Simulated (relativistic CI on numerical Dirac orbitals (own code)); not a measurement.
# Electric-dipole transitions in Pa XXXI

These numbers are calculated, not measured: Dirac-Coulomb-Breit CI, KLI orbitals optimised for each configuration, QED by a radiative potential, unscaled Slater integrals (own radial code, finite nucleus).

CI space (outside the closed core [Kr] 4d10): 4f14.5s, 4f14.5p, 4f13.5s2, 4f14.5d, 4f12.5s.5p2, 4f14.5f, 4f13.5s.5p, 4f13.5p2, 4f12.5s2.5p, 4f14.5g, 4f12.5s.5d2, 4f13.5p.5d, 4f13.5s.5d, 4f12.5s2.5d, 4f14.6s, 4f12.5s.5p.5d. Levels of other configurations are missing.

```csv
λ vac (Å),Lower,Upper,A (s⁻¹),E lower (eV),E upper (eV)
69.365,4f13.5s.5p 4D_7/2 [6],4f13.5s.5d 4F°_7/2 [75],5.45e+11,196.060,374.801
69.793,4f13.5s.5p 4D_7/2 [6],4f13.5s.5d 2H°_9/2 [74],4.12e+11,196.060,373.707
70.168,4f13.5s.5p 2G_7/2 [7],4f13.5s.5d 2G°_7/2 [81],4.70e+11,200.742,377.438
70.174,4f13.5s.5p 4G_5/2 [10],4f13.5s.5d 4H°_7/2 [84],6.11e+11,206.837,383.518
70.312,4f13.5s.5p 2G_7/2 [7],4f13.5s.5d 4F°_9/2 [80],3.98e+11,200.742,377.075
70.420,4f13.5s.5p 2G_9/2 [8],4f13.5s.5d 4F°_9/2 [80],4.10e+11,201.011,377.075
70.590,4f13.5s.5p 4D_7/2 [6],4f13.5s.5d 4P°_5/2 [73],5.43e+11,196.060,371.699
70.711,4f13.5s.5p 2D_5/2 [9],4f13.5s.5d 4F°_5/2 [79],6.11e+11,201.552,376.892
71.155,4f13.5s.5p 2G_7/2 [12],4f13.5s.5d 2H°_9/2 [90],8.01e+11,211.782,386.027
71.174,4f13.5s.5p 2G_9/2 [8],4f13.5s.5d 4H°_11/2 [77],8.56e+11,201.011,375.210
71.464,4f13.5s.5p 2D_5/2 [9],4f13.5s.5d 2P°_3/2 [76],8.59e+11,201.552,375.045
71.682,4f13.5s.5p 2G_7/2 [7],4f13.5s.5d 2H°_9/2 [74],2.95e+11,200.742,373.707
72.424,4f14.5p 2P°_1/2 [2],4f14.5d 2D_3/2 [14],7.40e+11,66.392,237.584
88.432,4f13.5s2 2F°_7/2 [4],4f13.5s.5p 2F_7/2 [29],5.16e+11,137.807,278.009
88.479,4f13.5s2 2F°_5/2 [5],4f13.5s.5p 2F_5/2 [33],5.47e+11,148.325,288.454
89.132,4f13.5s.5p 4D_7/2 [6],4f13.5p2 4F°_9/2 [34],2.64e+11,196.060,335.162
89.380,4f13.5s2 2F°_7/2 [4],4f13.5s.5p 2G_9/2 [26],3.00e+11,137.807,276.523
89.593,4f13.5s2 2F°_5/2 [5],4f13.5s.5p 2G_7/2 [32],5.17e+11,148.325,286.712
89.759,4f14.5d 2D_3/2 [14],4f14.5f 2F°_5/2 [78],5.48e+11,237.584,375.714
89.879,4f13.5s2 2F°_7/2 [4],4f13.5s.5p 2D_5/2 [25],4.31e+11,137.807,275.751
90.051,4f13.5s2 2F°_5/2 [5],4f13.5s.5p 2D_3/2 [31],5.13e+11,148.325,286.008
90.220,4f13.5s2 2F°_7/2 [4],4f13.5s.5p 2G_9/2 [24],2.23e+11,137.807,275.230
91.525,4f13.5s.5p 2G_9/2 [8],4f13.5p2 2H°_11/2 [37],2.08e+11,201.011,336.476
92.468,4f14.5s 2S_1/2 [1],4f14.5p 2P°_3/2 [3],3.44e+11,0.000,134.083
92.846,4f13.5s.5p 2G_7/2 [32],4f13.5p2 2G°_9/2 [142],6.33e+11,286.712,420.250
93.420,4f13.5s.5p 2G_9/2 [26],4f13.5p2 4G°_11/2 [116],3.57e+11,276.523,409.240
96.299,4f14.5d 2D_5/2 [15],4f14.5f 2F°_7/2 [82],5.05e+11,250.129,378.879
102.30,4f13.5s.5p 4F_9/2 [20],4f13.5s.5d 4G°_11/2 [95],2.92e+11,266.787,387.984
102.35,4f13.5s.5p 4G_11/2 [16],4f13.5s.5d 4H°_13/2 [86],3.48e+11,263.896,385.036
106.84,4f14.5p 2P°_3/2 [3],4f14.5d 2D_5/2 [15],3.22e+11,134.083,250.129
```

Terms are leading LS components. Brackets give the number of a level in order of energy, since labels repeat. The list gives strong lines, with weight on those to low levels, without lines whose two gauges differ by over a factor of 2.5, among the lowest 200 of 2847 levels, so that lines to higher ones, which can be the strongest, are missing. Levels whose partners in the same complex of configurations lie outside the list can be far off, and so can their lines. Rates are taken at the computed energies, electric ones in the length gauge.

At this charge energies of transitions that change n are usually good to better than 1 %, and those within a shell (Δn = 0) to a few per cent.

LS names give the leading component of a level, which can be under half, so a name can repeat, a term be missing and a line seem to break the LS rules.

Cost: the run behind this took 2.5 s on one thread (processor not recorded).
